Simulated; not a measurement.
A run for the program: U-B97M-V/def2-TZVPP on AsF+, 2S+1 = 2, a spin state set in the input, which need not be the lowest, a point of a bond scan (R = 1.666 Å). Charge +1.

Input:
```yaml
crystal:
  periodic: [false, false, false]
  atoms:
    - {symbol: F, position_ang: [0.00000000, 0.00000000, 0.00000000]}
    - {symbol: As, position_ang: [0.00000000, 0.00000000, 1.66582900]}
basis:
  gaussian:
    orbitals: def2-TZVPP
    pivot_positions_ang: [[0.00000000, 0.00000000, 0.00000000], [0.00000000, 0.00000000, 1.66582900]]
hamiltonian:
  xc: {name: B97M-V}
total_charge: 1
magnetization: {spin_polarized: true, initial_magnetization: 1}
output: {forces: true, orbitals: {seedname: ./end}}
```

Question: What total energy does the run end on?

Answer: -2334.9393 hartree.

Question: How many basis functions does it have, and what does it roughly cost on one machine?

Answer: 79 functions; about 6 core-seconds (a rough figure).
